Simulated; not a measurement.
Exchange energies: the exact (Fock) value of the Kohn-Sham orbitals and density-functional approximations, in hartree. Species: F5+ [He] 2s2; Re [Xe] 4f14 5d5 6s2; Tc [Kr] 4d5 5s2; Tb4+ [Xe] 4f7; No+ [Rn] 5f14 7s1. Method: non-relativistic Kohn-Sham, PBE, spin-polarised, spherical densities, point nucleus; computed with a radial shooting solver on a logarithmic mesh with Libxc functionals. Every spin shell is full or empty, so the densities are truly spherical. Functionals are evaluated on that one density, not self-consistently.

functional,F5+,Re,Tc,Tb4+,No+
exact,-6.76561,-309.923,-124.292,-241.386,-511.626
LDA,-5.9101,-298.10,-117.90,-231.23,-494.44
PBEsol,-6.4141,-304.54,-121.35,-236.72,-503.52
RPBE,-6.8058,-309.58,-124.06,-241.02,-510.63
PW91,-6.7250,-310.41,-124.32,-241.63,-512.02
OPTX,-6.7652,-315.89,-125.63,-245.41,-522.99
WC,-6.5655,-308.28,-123.18,-239.82,-508.97
AM05,-6.0898,-298.75,-118.37,-231.85,-495.24
B86b,-6.7611,-310.29,-124.35,-241.58,-511.72
APBE,-6.8084,-311.07,-124.77,-242.24,-512.83
revTPSS,-6.7868,-307.43,-123.22,-239.34,-507.29
r2SCAN,-6.7343,-309.64,-124.22,-241.17,-510.57
MS2,-6.8036,-308.17,-123.67,-240.01,-508.34
Tao-Mo,-6.8123,-307.65,-123.38,-239.56,-507.59
TASK,-6.5591,-304.30,-121.39,-236.62,-503.31

Cost: 5 timed runs behind this needed 0.09 to 0.39 s of wall time each (median 0.27 s), on one thread (processor not recorded).
